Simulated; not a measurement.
Reactions of C2H9NOSi, SMILES `CO[SiH2]CN`.

Gas-phase electronic energies from the program, PBE0-D4/def2-TZVP geometries. CCSD(T)/CBS adds triple-zeta CCSD(T) − MP2 to the extrapolated MP2 energy (def2 sets, frozen cores). This one scheme is used for every species. One conformer a species, not always the lowest.

Q: Order these by ΔE at CCSD(T)/CBS, lowest first. (Best estimate.)
A. `CO[SiH2]CN` + `[SiH3]SS[SiH3]` → `CO[SiH2]S[SiH3]` + `NCS[SiH3]`
B. `CO[SiH2]CN` + CH₃NH₂ → `CN[SiH2]CN` + CH₃OH
C. `CO[SiH2]CN` + `Cl[SiH2][SiH](Cl)Cl` → `NC[SiH2][SiH2]Cl` + `CO[SiH](Cl)Cl`
D. `CO[SiH2]CN` + `[AlH2][SH]` → `NC[SiH2]S` + `C[O][AlH2]`
E. `CO[SiH2]CN` + SiH₄ → `CO[SiH2][SiH3]` + CH₃NH₂

A: A (-71.2 kJ/mol), C (-26.9 kJ/mol), E (-0.9 kJ/mol), D (+17.5 kJ/mol), B (+44.8 kJ/mol).

Largest T1 diagnostic: 0.012, for `C[O][AlH2]`.

Wall times of runs on species here: PBE0-D4/def2-TZVP vibrational analysis (11 runs), 9 s to 3.7 min each. They ran on 2 to 4 threads of various Arm Neoverse and Intel Xeon processors (where recorded). Some shared hosts; development build.
